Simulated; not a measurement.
Values are calculated unless marked as measured or tabulated.
The palladium ion Pd11+, 35 electrons, occupied as [Ar] 3d10 4s2 4p5. Level of theory: non-relativistic Kohn-Sham, PBE, spin-polarised, spherical densities, point nucleus; open shells are filled with parallel spins first (spin-orbit coupling, left out, can overturn this in heavy ions); relativity is left out, which matters for an element this heavy (a radial shooting solver on a logarithmic mesh with Libxc functionals).

Normalised radial functions P(r) = r R(r), r in bohr:

```
   r/bohr * 3d down (the largest magnitude, 1.71, reaches the edge; | marks zero)
 0.002958 *
 0.003821 *
 0.004897 *
 0.006326 *
 0.008106 *
  0.01039 *
  0.01342 *
   0.0172 *
  0.02204 |*
  0.02846 |*
  0.03648 | *
  0.04674 |   *
  0.06038 |       *
  0.07737 |            *
  0.09995 |                   *
   0.1281 |                             *
   0.1641 |                                        *
    0.212 |                                                  *
   0.2717 |                                                      *
   0.3482 |                                                   *
   0.4497 |                                         *
   0.5763 |                          *
   0.7385 |             *
    0.954 |    *
    1.222 |*
    1.579 *
    2.024 *
    2.593 *
```

3d down: eigenvalue -558.25 eV, 0 radial nodes, <r> = 0.354 bohr, 90 % of the charge inside 0.559 bohr.

Timing: the run behind this needed 0.16 s of wall time on one thread (processor not recorded).
